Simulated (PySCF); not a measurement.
Simulated absorption spectrum

C6H12BCl.
SMILES with atom numbers: `[Cl:1][CH2:2][C@H:3]1[BH:4][CH2:5][CH2:6][CH2:7][CH2:8]1` (hydrogens: H9, H10 on C2; H11 on C3; H12 on B4; H13, H14 on C5; H15, H16 on C6; H17, H18 on C7; H19, H20 on C8)

Structure used (PBE0-D3(BJ)/def2-SVP), in Å, numbered top down from 1:
```xyz
20
C6H12BCl angstrom
Cl     3.421    0.126    1.156
C      2.369    0.064   -0.304
C      0.915    0.348    0.001
B      0.034    0.657   -1.262
C     -1.517    0.492   -1.171
C     -2.011   -0.473   -0.091
C     -1.212   -0.351    1.202
C      0.274   -0.622    0.997
H      2.501   -0.941   -0.729
H      2.780    0.795   -1.013
H      0.877    1.371    0.451
H      0.546    1.148   -2.248
H     -1.973    0.294   -2.156
H     -1.847    1.529   -0.933
H     -3.084   -0.321    0.110
H     -1.920   -1.509   -0.465
H     -1.612   -1.046    1.957
H     -1.343    0.663    1.623
H      0.406   -1.654    0.622
H      0.813   -0.580    1.957
```

The calculation used TDDFT PBE0/def2-SVPD, vertical, gas phase, core orbitals frozen in the response in PySCF.

Computed states:

```
state  E (eV)       f
   S1    5.39  0.0005
   S2    5.69  0.0016
   S3    6.17  0.0008
   S4    6.33  0.0005
   S5    6.95  0.0073
   S6    7.26   0.025
   S7    7.43   0.021
   S8    7.45  0.0035
   S9    7.54  0.0046
  S10    7.56   0.015
```

Broadening: Gaussians 0.5 eV wide at half height, area fixed by f = 4.319×10⁻⁹ ∫ε dν̃. The width is an assumption, not a result. The curve ends short of the highest state used, and states not computed would add to its high-energy end.

Question: What does the envelope look like, and where are its maxima?

Answer: 
(E (eV), ε (L mol⁻¹ cm⁻¹)): (4.64, 0), (4.72, 0), (4.80, 1), (4.88, 2), (4.96, 4), (5.04, 7), (5.12, 14), (5.20, 24), (5.28, 37), (5.36, 53), (5.44, 70), (5.52, 87), (5.60, 98), (5.68, 102), (5.76, 96), (5.84, 86), (5.92, 76), (6.00, 70), (6.08, 70), (6.16, 71), (6.24, 71), (6.32, 67), (6.40, 65), (6.48, 74), (6.56, 105), (6.64, 173), (6.72, 287), (6.80, 457), (6.88, 692), (6.96, 1010)

Maxima: 219 nm (5.67 eV), ε about 100, made up of S1 (11%) and S2 (86%); 200 nm (6.19 eV), ε about 71, made up of S3 (60%) and S4 (31%) (hardly more than a shoulder) (ε in L mol⁻¹ cm⁻¹; maxima over ε = 5, shares over 10%). At its high-energy end, 6.96 eV, the curve is still rising (ε about 1000, from S5 and S6).

Question: Coming from long wavelengths, where does ε first pass 100 L mol⁻¹ cm⁻¹?

Answer: At about 221 nm (5.62 eV), 0.23 eV above S1.

Question: On this curve, what absorbance would a 10⁻⁵ mol/L sample give at 193 nm over a 1 cm path?

Answer: 193 nm is 6.424 eV, where ε is about 66 L mol⁻¹ cm⁻¹, so A = ε c l ≈ 0.00066 (Beer–Lambert, with the gas-phase spectrum and the assumed width).

Question: What would ε be at 5.67 eV, the highest of these maxima, with half the width (0.25 eV)?

Answer: About 175 L mol⁻¹ cm⁻¹ against 102, a factor of about 1.7; a lone state at its own centre would give exactly 2.

All these states lie below the vertical ionisation energy of 9.79 eV (ΔSCF).

One conformer stands for the species.

The TDDFT PBE0/def2-SVPD run behind this (20 atoms in its input) needed 13 min of wall time on one thread of Arm Neoverse N1, with a peak memory of 1.1 GiB. The host was shared with other jobs, which can slow a run.
